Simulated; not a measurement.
Kinetic energies: the exact non-interacting value of the Kohn-Sham orbitals and orbital-free approximations, as 100 (|E| - |E exact|)/|E exact|, negative where the magnitude is too small. Species: Ga3+ [Ar] 3d10; Cd [Kr] 4d10 5s2; Sr2+ [Kr]; Sr [Kr] 5s2. Calculated with a radial shooting solver on a logarithmic mesh with Libxc functionals: non-relativistic Kohn-Sham, r2SCAN, spin-polarised, spherical densities, point nucleus; meta-GGA in the generalised Kohn-Sham scheme. Every spin shell is full or empty, so the densities are truly spherical. Functionals are evaluated on that one density, not self-consistently.

functional          Ga3+       Cd     Sr2+       Sr
exact (hartree)  1921.51  5465.32  3131.15  3131.71
Thomas-Fermi       -6.25    -5.34    -5.75    -5.75
von Weizsacker    -51.11   -57.87   -54.44   -54.45
TF + vW           +42.65   +36.79   +39.81   +39.80
LC94               -0.06    +0.09    +0.08    +0.07
revAPBEK           +0.27    +0.33    +0.36    +0.35
Perdew 92          -0.80    -0.65    -0.67    -0.68
Thakkar            -0.52    -0.54    -0.46    -0.47
Pearson            -1.24    -0.91    -1.01    -1.01
LKT               +23.17   +19.52   +21.38   +21.37
PG1               +18.36   +15.35   +16.88   +16.87
DePristo-Kress     -0.15    -0.07    -0.04    -0.05
Ernzerhof          -0.42    -0.37    -0.35    -0.36

Cost: 4 timed runs behind this needed 0.24 to 0.33 s of wall time each, on one thread (processor not recorded).
